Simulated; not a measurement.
Results of a calculation; reference values are marked as such.
All-electron atom: Ag XLVII in 2p1 (not the ground configuration).

Level of theory: Dirac Kohn-Sham, PBE, spin-unpolarised, spherical densities, point nucleus; open shells are shared between the two j in proportion to 2j + 1 (a radial shooting solver on a logarithmic mesh with Libxc functionals).

Energy parts (eV):
| part | energy |
|---|---|
| total | -7625.927 |
| kinetic | 7909.075 |
| electron-nucleus | -15558.392 |
| Hartree | 119.048 |
| exchange-correlation | -95.658 |

Orbitals (lengths in bohr, moments of r in powers of bohr; r(max) is where P^2 peaks; r(90%) holds 90 % of the orbital's charge):
orbital      occ.  eigenvalue (eV)   r(max)      <r>  <1/r>  r(90%)
1s1/2           0        -30789.29  0.02004  0.03069  49.93  0.0549
2p1/2    0.333333        -7691.203  0.08011   0.1010  12.68   0.163
2p3/2    0.666667        -7454.143  0.08391   0.1053  11.91   0.169
3p1/2           0        -3361.417   0.2469   0.2577  5.526   0.381
3p3/2           0        -3291.649   0.2532   0.2638  5.299   0.389
3d3/2           0        -3283.516   0.1895   0.2214  5.292   0.334
3d5/2           0        -3261.705   0.1916   0.2237  5.223   0.337

The highest occupied level is 2p3/2 at -7454.1 eV. The configuration is held as typed, so some empty levels lie below it. The density falls to 0.001 e/bohr^3 at r = 0.39 bohr.

Cost: the calculation behind this needed 0.05 s of wall time on one thread (processor not recorded).
